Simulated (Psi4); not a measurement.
Psi4 was given this input:
```
memory 2 GB

molecule mol {
1 3
P     0.000000    0.000000    0.000000
}

set {
  basis sto-3g
  reference uks
}

energy('pbe')
print_variables()
```

Give the <S^2> at the level PBE/STO-3G (Psi4).

2.000

What is the computed number of basis functions (PBE/STO-3G)?

9

What is the computed total energy (PBE/STO-3G)?

-336.912682 Ha

These values belong to the state on which the SCF converged, which isn't shown to be the lowest.
